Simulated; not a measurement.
Kinetic energies: the exact non-interacting value of the Kohn-Sham orbitals and orbital-free approximations, as 100 (|E| - |E exact|)/|E exact|, negative where the magnitude is too small. Species: Cn [Rn] 5f14 6d10 7s2; Cl15+ [He]; Hf4+ [Xe] 4f14; Am2+ [Rn] 5f7; Ar [Ar]. All-electron calculation, non-relativistic Kohn-Sham, PBE, spin-polarised, spherical densities, point nucleus. Program: a radial shooting solver on a logarithmic mesh with Libxc functionals. Every spin shell is full or empty, so the densities are truly spherical. Functionals are evaluated on that one density, not self-consistently.

functional            Cn    Cl15+     Hf4+     Am2+       Ar
exact (hartree)  40936.4  278.277  14318.4  27694.4  526.733
Thomas-Fermi       -4.13    -8.46    -4.83    -4.35    -7.05
von Weizsacker    -68.40    0.00   -63.26   -66.59   -41.56
TF + vW           +27.46   +91.54   +31.90   +29.06   +51.39
TF + vW/9          -0.62    +2.65    -0.75    -0.64    -0.56
TF + vW/5          +2.19   +11.54    +2.51    +2.33    +4.64
APBEK              +0.05    +2.00    0.00    +0.06    +0.29
revAPBEK           +0.17    +2.90    +0.14    +0.19    +0.62
Perdew 92          -0.61    +2.68    -0.74    -0.63    -0.54
Thakkar            -0.86    +2.36    -0.80    -0.81    -0.09
Pearson            -0.74    -2.41    -0.92    -0.77    -1.42
LKT               +14.03   +62.46   +16.54   +14.93   +29.12
PG1               +10.90   +55.12   +12.90   +11.62   +23.47
DePristo-Kress     -0.20    +2.82    -0.24    -0.19    +0.09
Ernzerhof          -0.45    +6.56    -0.53    -0.45    +0.01

Cost: 5 timed runs behind this needed 0.1 to 0.55 s of wall time each (median 0.39 s), on one thread (processor not recorded).
